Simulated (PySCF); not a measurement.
A series of substituents X on one scaffold: SiH2(OH)-X. Isolated molecules, 0 K electronic values unless said otherwise. One relaxed conformer stands for each flexible species; it need not be the lowest. Strings in code marks are SMILES.

The four lowest singlet excitations (Tamm–Dancoff). Calculation: PySCF with B3LYP-D3(BJ)/def2-TZVP // PBE0-D4/def2-TZVP. B3LYP has the VWN-RPA correlation part, as in Gaussian. Excitations are Tamm–Dancoff values on a coarser integration grid. The basis has no diffuse functions, so Rydberg states are missing or too high.

```tsv
state	energy (eV)	wavelength (nm)	oscillator strength
S1	5.41	229	0.003
S2	6.19	200	0.042
S3	6.37	195	0.035
S4	6.91	179	0.001
```

Problem. Which member gives these states?
A) `O[SiH2][SeH]` (H–O–Si–Se torsion 47°, O–Si–Se–H torsion -98°)
B) `NC(=O)[SiH2]O` (O–C–Si–O torsion 0°, C–Si–O–H torsion 0°)
C) `O[SiH2]C1CC1` (H–O–Si–C torsion 56°, O–Si–C–C torsion -156°)
D) `O[SiH2]C=S` (H–O–Si–C torsion 0°, O–Si–C–S torsion 0°)

Solution. A, `O[SiH2][SeH]` (H–O–Si–Se torsion 47°, O–Si–Se–H torsion -98°)
